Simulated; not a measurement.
K2+, configuration [Ne] 3s2 3p5 (the NIST ground configuration). Calculated with a radial shooting solver on a logarithmic mesh with Libxc functionals: non-relativistic Kohn-Sham, r2SCAN, spin-polarised, spherical densities, point nucleus; open shells are filled with parallel spins first; meta-GGA in the generalised Kohn-Sham scheme.

Unscreened Slater integrals over Kohn-Sham orbitals (hartree). They are taken over the spin-up orbitals.

F0(3p,3p): 0.66904
F2(3p,3p): 0.33906
F0(3p,3s): 0.69597
G1(3p,3s): 0.46511
F0(3p,2p): 0.90760
F2(3p,2p): 0.16481
G0(3p,2p): 0.064949
G2(3p,2p): 0.066073
F0(3s,3s): 0.72654
F0(3s,2p): 0.96410
G1(3s,2p): 0.074151
F0(2p,2p): 2.6122
F2(2p,2p): 1.2203

Derived for the open shells (J is the average intra-shell exchange parameter used in DFT+U). 3p: J = F2/5 = 0.06781 hartree.

Cost: the calculation behind this needed 0.08 s of wall time on one thread of Arm Neoverse V2. The host was shared with other jobs.
